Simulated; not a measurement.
```yaml
crystal:
  periodic: [false, false, false]
  atoms:
    - {symbol: F, position_ang: [2.005703, 0.744423, 1.535058]}
    - {symbol: C, position_ang: [0.687487, 0.669136, 1.319949]}
    - {symbol: C, position_ang: [0.152584, 0.116936, 0.240018]}
    - {symbol: Si, position_ang: [-1.704555, 0.116875, 0.141157]}
    - {symbol: Si, position_ang: [1.171067, -0.634021, -1.131655]}
    - {symbol: H, position_ang: [0.145368, 1.119833, 2.148066]}
    - {symbol: H, position_ang: [-2.216819, -1.274850, 0.038422]}
    - {symbol: H, position_ang: [-2.159580, 0.862166, -1.061823]}
    - {symbol: H, position_ang: [-2.260960, 0.759978, 1.361906]}
    - {symbol: H, position_ang: [0.823317, -2.074702, -1.251515]}
    - {symbol: H, position_ang: [0.806548, 0.030890, -2.410710]}
    - {symbol: H, position_ang: [2.626939, -0.491963, -0.894873]}
basis:
  gaussian: {orbitals: LANL2DZ}
magnetization: {spin_polarized: true, initial_magnetization: 2}
hamiltonian: {xc: {name: r2SCAN}, dispersion: d3bjatm}
output: {forces: true}
```

```sh
$ dft run in.yaml --threads 4 --pin off --events-out ev --progress --plain --max-ram 10444MiB
```

(1) How does the program answer? (Best estimate.)

Results:

(1) Computed: The input was rejected before any iteration.
```
Error: <dir> can't be read: No such file or directory (os error 2)
```
